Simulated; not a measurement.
Consider the redistribution: `[O]=[V]([OH])([F])[F]` + `C[Si](F)(Cl)Br` → `[CH3][V](=[O])([OH])[F]` + `F[Si](F)(Cl)Br`.

Gas-phase electronic energies from the program, PBE0-D4/def2-TZVP geometries. CCSD(T)/CBS is the MP2 limit (def2-TZVPP, def2-QZVPP) plus CCSD(T) − MP2 in def2-TZVPP, frozen cores. For Br, V outer-core shells are correlated without core-valence functions, which leaves a few kJ/mol of doubt a bond. Scalar relativity is left out up to krypton. One conformer a species, not always the lowest.

```tsv
level	ΔE (kcal/mol)
HF/CBS(def2)	0.3
CCSD/CBS(def2)	1.4
```

What does CCSD(T)/CBS give? (An estimate is asked.)

The program gave: +3.9 kcal/mol. The listed levels differ from it by -3.6, -2.5 kcal/mol.

What do rigid-rotor, harmonic-oscillator terms from PBE0-D4/def2-TZVP frequencies (298.15 K, 1 bar) make of the CCSD(T)/CBS value? (Estimate.)

The program gave: ΔZPE = -0.9 kcal/mol, ΔH = +3.2 kcal/mol, ΔS = 4 J/(mol·K), ΔG = +2.9 kcal/mol.

Largest T1 diagnostic among the species: 0.032, so the coupled-cluster value is less sure than usual.

Leaving LDA and LC-ωPBE aside and taking each functional with its dispersion term where it has one, the values, not all of them listed here, spread over 8.5 kcal/mol, from BHLYP-D4 to revPBE-D4. From PBE to PBE0 (25 % exact exchange), in def2-TZVPP and without D4, ΔE moves by −3.3 kcal/mol.

CCSD(T)/CBS has its own doubt, a few kJ/mol and more with outer-core shells, so smaller differences from it don't rank the levels.

Wall-clock times of runs on species here (5 to 9 atoms): revPBE-D4/def2-TZVPP single point (4 runs), 1.5 to 8 s each; PBE0-D4/def2-TZVPP single point (4 runs), 2.7 to 4.8 s each; PBE0-D4/def2-TZVP relaxation (4 runs), 21 to 47 s each; CCSD(T)/def2-TZVPP single point (4 runs), 32 s to 4.7 min each. They ran on 4 threads of Arm Neoverse V1 (where recorded). Some hosts were shared, and the program was a development build.
